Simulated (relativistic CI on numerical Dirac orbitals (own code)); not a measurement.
## Pa5+: N4,5 absorption edge

Computed with this model: Dirac-Coulomb-Breit CI, orbitals from a KLI potential per configuration, model QED, multiplet model of core-to-valence dipole absorption, unscaled Slater integrals; configurations [Xe] 4f14 5d10 6s2 6p6 → [Kr] 4d9 4f14 5s2 5p6 5d10 5f 6s2 6p6; 300 K; Lorentzian 3 eV and Gaussian 0.5 eV FWHM. Energies are those of the free ion, without screening or charge transfer. The branching ratio is the share of the lower-energy edge in the whole absorption, uncertain by about 0.02 where the edges overlap. S is read from ⟨S²⟩ = S(S + 1).

free ion: ground-state S = 0.00, centroid 729.23 eV, branching ratio 0.646. Peaks (eV, height): 715.5 (100), 754.5 (55).

The statistical ratio of this edge is 3/5 = 0.600. Values above it arise where the holes sit mainly in the j = l + 1/2 valence subshell or the ground state has high spin; values below it where core-valence Coulomb terms move weight to the upper edge, as in nearly empty shells. At deep edges of heavy elements the radial integrals of the two core levels differ, which raises the baseline.

Strongest unbroadened transitions for free ion:

```csv
Energy (eV),Relative strength
713.57,0.8
715.40,100.0
754.44,55.4
```
